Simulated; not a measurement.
Reactions of `O=CS[SiH2]O`.

Computed with an electronic-structure code on PBE0-D4/def2-TZVP structures; ΔE is electronic, products minus reactants. CBS: MP2 limit from def2 TZ/QZ plus the TZ coupled-cluster correction, frozen cores. This one scheme is used for every species, atoms too. Functionals use def2-TZVPP. Open shells (•) are unrestricted, without spin–orbit coupling. Spin–orbit coupling would lower the free atoms: a little for C, O, S, Si. Each species was taken in one conformer, which may not be the lowest.

```csv
reaction,CCSD(T)/CBS(def2) (kJ/mol)
`O=CS[SiH2]O` + `C#C[SiH2]F` → `O[SiH2][SiH2]F` + `C#CSC=O`,178
`O=CS[SiH2]O` → C• + 4 H• + 2 O• + S• + Si•,3402
`O=CS[SiH2]O` → `O=C[SiH](O)S`,22
`O=CS[SiH2]O` → `O=C(S)O[SiH3]`,77
`O=CS[SiH2]O` + CH₃SH → `CSC=O` + `O[SiH2]S`,?
```

Problem. Fill in the missing values. (Estimate.)

Solution. The calculation gave: `O=CS[SiH2]O` + CH₃SH → `CSC=O` + `O[SiH2]S`: -13.0 kJ/mol.

Largest T1 diagnostic: 0.017, for `C#CSC=O`.

Wall times of runs on species here: PBE0-D4/def2-TZVP vibrational analysis (6 runs), 7.5 s to 4.4 min each. They ran on 2 to 4 threads of various AMD EPYC, Arm Neoverse and Intel Xeon processors (where recorded). Some shared hosts; development build.
